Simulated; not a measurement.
Reactions of `BCO[SiH3]`.

Computed with an electronic-structure code on PBE0-D4/def2-TZVP structures; ΔE is electronic, products minus reactants. CBS: MP2 limit from def2 TZ/QZ plus the TZ coupled-cluster correction, frozen cores. Elements past krypton have def2 core potentials. For Te outer-core shells are correlated without core-valence functions, which leaves a few kJ/mol of doubt a bond. Each species was taken in one conformer, which may not be the lowest. Close contacts that the SMILES don't draw, and that count in the energies: Cl···B 2.09 Å in `BC(C)(C)Cl`.

Q: Order these by ΔE at CCSD(T)/CBS, lowest first. (Best estimate.)
A. `BCO[SiH3]` + `[CH3][Al]([SiH3])[CH2]O` → `[CH3][Al]([SiH3])[SiH3]` + `BCOCO`
B. `BCO[SiH3]` + `C=C[SiH2]N` → `BN[SiH2]C=C` + `CO[SiH3]`
C. `BCO[SiH3]` + `CC(C)(C)Cl` → `BC(C)(C)Cl` + `CCO[SiH3]`
D. `BCO[SiH3]` + `CB[SiH2]S` → `BS[SiH2]BC` + `CO[SiH3]`
E. `BCO[SiH3]` → `OBC[SiH3]`
F. `BCO[SiH3]` + `NC[TeH]` → `BNC[TeH]` + `CO[SiH3]`

A: E (-173.6 kJ/mol), F (-160.9 kJ/mol), B (-143.0 kJ/mol), D (-94.1 kJ/mol), C (-16.3 kJ/mol), A (+89.2 kJ/mol).

Largest T1 diagnostic: 0.014, for `BS[SiH2]BC`.

Wall times of runs on species here: PBE0-D4/def2-TZVP vibrational analysis (10 runs), 80 s to 5.3 min each. They ran on 2 to 4 threads of various AMD EPYC, Arm Neoverse and Intel Xeon processors (where recorded), plus one NVIDIA H100 GPU for one of the runs. Some shared hosts and GPUs; development build.
